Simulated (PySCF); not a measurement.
**Levels along the 13-electron series**

One electron added to the closed shell [Ne] 3s2: EOM-EA-CCSD calculated with PySCF 2.14, two-component X2C-1e with screened spin-orbit coupling, each ion in its own even-tempered basis, 1s2 frozen, the virtual space cut to natural spinors and corrected at second order; no Breit or QED terms. Binding energy of 3p1/2 and energies of the other levels above it, in eV.

```json
{"ion": "Ir⁶⁴⁺", "3p1/2 binding": "7428.1", "3p3/2 − 3p1/2": "444.66", "3d3/2 − 3p1/2": "693.94", "NIST ionisation energy": "7421 ± 24 (t)"}
{"ion": "Pt⁶⁵⁺", "3p1/2 binding": "7670.3", "3p3/2 − 3p1/2": "473.19", "3d3/2 − 3p1/2": "727.07", "NIST ionisation energy": "7660 ± 30 (t)"}
{"ion": "Au⁶⁶⁺", "3p1/2 binding": "7916.9", "3p3/2 − 3p1/2": "502.84", "3d3/2 − 3p1/2": "760.97", "NIST ionisation energy": "7910 ± 40 (t)"}
{"ion": "Hg⁶⁷⁺", "3p1/2 binding": "8169.0", "3p3/2 − 3p1/2": "534.47", "3d3/2 − 3p1/2": "796.93", "NIST ionisation energy": "8160 ± 40 (t)"}
{"ion": "Tl⁶⁸⁺", "3p1/2 binding": "8426.2", "3p3/2 − 3p1/2": "567.72", "3d3/2 − 3p1/2": "834.88", "NIST ionisation energy": "8420 ± 50 (t)"}
{"ion": "Pb⁶⁹⁺", "3p1/2 binding": "8688.0", "3p3/2 − 3p1/2": "602.29", "3d3/2 − 3p1/2": "873.83", "NIST ionisation energy": "8680 ± 50 (t)"}
{"ion": "Bi⁷⁰⁺", "3p1/2 binding": "8955.6", "3p3/2 − 3p1/2": "639.08", "3d3/2 − 3p1/2": "915.02", "NIST ionisation energy": "8950 ± 60 (t)"}
{"ion": "At⁷²⁺", "3p1/2 binding": "9506.4", "3p3/2 − 3p1/2": "717.94", "3d3/2 − 3p1/2": "1003.2", "NIST ionisation energy": "9500 ± 70 (t)"}
{"ion": "Rn⁷³⁺", "3p1/2 binding": "9790.3", "3p3/2 − 3p1/2": "760.63", "3d3/2 − 3p1/2": "1050.5", "NIST ionisation energy": "9780 ± 90 (t)"}
{"ion": "Fr⁷⁴⁺", "3p1/2 binding": "10080.0", "3p3/2 − 3p1/2": "805.46", "3d3/2 − 3p1/2": "1100.3", "NIST ionisation energy": "10070 ± 90 (t)"}
```

Each ion has its own basis, which adds noise of up to about 0.1 % of the binding energies along the series.

The 3p interval goes from 444.7 to 805.5 eV, as Z to the power 4.87; a hydrogen-like ion gives 4, and the power is higher where the screened charge Z − σ still grows faster than Z or where Zα is large.

NIST values marked (s) are semi-empirical, (t) theoretical.
